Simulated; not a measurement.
Consider the formal exchange of groups at the Si–N bond: `O[SiH2]/N=C/F` + `OCB(F)Br` → `O[SiH2]B(F)Br` + `OC/N=C\F`.

Program: an electronic-structure code. Geometries: PBE0-D4/def2-TZVP. ΔE: electronic, gas phase. CCSD(T)/CBS adds triple-zeta CCSD(T) − MP2 to the extrapolated MP2 energy (def2 sets, frozen cores). Double bonds are as drawn, so ΔE can hold a change between cis and trans. Functionals use def2-TZVPP. B3LYP here is the variant with VWN-RPA as its local correlation; programs differ in this. For Br outer-core shells are correlated without core-valence functions, which leaves a few kJ/mol of doubt a bond. Scalar relativity is left out up to krypton. Each species was taken in one conformer, which may not be the lowest.

`O[SiH2]/N=C/F`:

Z-matrix (Å, degrees):
```
Si
N 1 1.733
O 1 1.636 2 109.5
H 1 1.483 2 105.8 3 121.3
H 1 1.485 2 112.7 3 -117.0
C 2 1.234 1 126.7 3 122.5
H 3 0.959 1 117.7 2 53.4
F 6 1.336 2 121.4 1 -179.4
H 6 1.095 2 129.6 1 0.6
```

`OCB(F)Br`:

Cartesian coordinates in Å:
```
O -1.521 0.467 0.004
C -0.429 -0.262 -0.495
B 0.946 -0.111 0.225
F 2.001 -0.769 -0.197
Br 1.158 1.039 1.754
H -1.227 0.983 0.762
H -0.667 -1.338 -0.499
H -0.261 -0.009 -1.554
```

`O[SiH2]B(F)Br`:

Z-matrix (Å, degrees):
```
Si
B 1 2.031
O 1 1.646 2 110.1
H 1 1.485 2 110.9 3 119.7
H 1 1.491 2 107.6 3 -122.1
Br 2 1.933 1 118.8 3 11.1
F 2 1.312 1 124.5 3 -170.2
H 3 0.960 1 116.4 2 -21.7
```

`OC/N=C\F`:

Z-matrix (Å, degrees):
```
C
N 1 1.443
O 1 1.394 2 110.6
H 1 1.093 2 112.3 3 -118.8
H 1 1.100 2 107.5 3 122.2
C 2 1.238 1 121.5 3 157.5
H 3 0.962 1 107.5 2 46.2
F 6 1.345 2 124.4 1 -0.2
H 6 1.086 2 124.4 1 179.8
```

Problem. Is it downhill or uphill in electronic energy at CCSD(T)/CBS, and by how much? (Best estimate.)

Solution. The program gave: Uphill: ΔE = +1.29 eV.

Problem. What do these levels give: r2SCAN-D4, B3LYP-D4, ωB97M-V, B2PLYP, PBE, r2SCAN, PBE0, HF/def2-TZVPP, CCSD/def2-TZVPP, CCSD(T)/def2-TZVPP, HF/def2-QZVPP, MP2/def2-QZVPP? (An estimate is asked.)

Solution. Computed: r2SCAN-D4 1.29, B3LYP-D4 1.27, ωB97M-V 1.35, B2PLYP 1.32, PBE 1.15, r2SCAN 1.29, PBE0 1.23, HF/def2-TZVPP 1.38, CCSD/def2-TZVPP 1.29, CCSD(T)/def2-TZVPP 1.27, HF/def2-QZVPP 1.40, MP2/def2-QZVPP 1.40 eV.

Largest T1 diagnostic among the species: 0.013.

From PBE to PBE0 (25 % exact exchange), in def2-TZVPP and without D4, ΔE moves by +0.08 eV.

Wall-clock times of runs on species here (8 to 9 atoms): PBE0-D4/def2-TZVPP single point (4 runs), 2.4 to 3.7 s each; r2SCAN-D4/def2-TZVPP single point (4 runs), 4.1 to 6.5 s each; B97M-V/def2-TZVPP single point (3 runs), 9.5 to 11 s each; MP2/def2-QZVPP single point (4 runs), 16 to 25 s each; PBE0-D4/def2-TZVP relaxation (4 runs), 36 to 57 s each; CCSD(T)/def2-TZVPP single point (4 runs), 2.2 to 2.8 min each. They ran on 2 to 4 threads of Arm Neoverse V1 or Arm Neoverse V2 (where recorded). Some hosts were shared with other jobs. The program was a development build.
